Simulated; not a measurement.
Harmonic frequencies (cm⁻¹) at PBE0-D4/def2-TZVP from the program: 38, 91, 94, 145, 205, 234, 240, 259, 267, 288, 332, 457, 517, 626, 646, 654, 677, 696, 700, 747, 845, 870, 913, 940, 971, 973, 1002, 1586, 2207, 2287, 2307, 3501, 3577, 3965, 3973, 3974.

Each molecule was computed in one conformer, which needn't be the lowest.

Which molecule is it?
A. `[BH3-][NH+](C)C`
B. `CC(C)=[O+][AlH3-]`
C. `[OH][Al-]([OH])([OH])[NH2+][SiH3]`
D. `[CH3][Al-]([CH3])([NH3+])[Cl]`

C.

Wall-clock times of runs on species here: PBE0-D4/def2-TZVP vibrational analysis (4 runs), 2.5 to 4.4 min each. They ran on 4 threads of various Arm Neoverse and Intel Xeon processors. Shared hosts; development build.
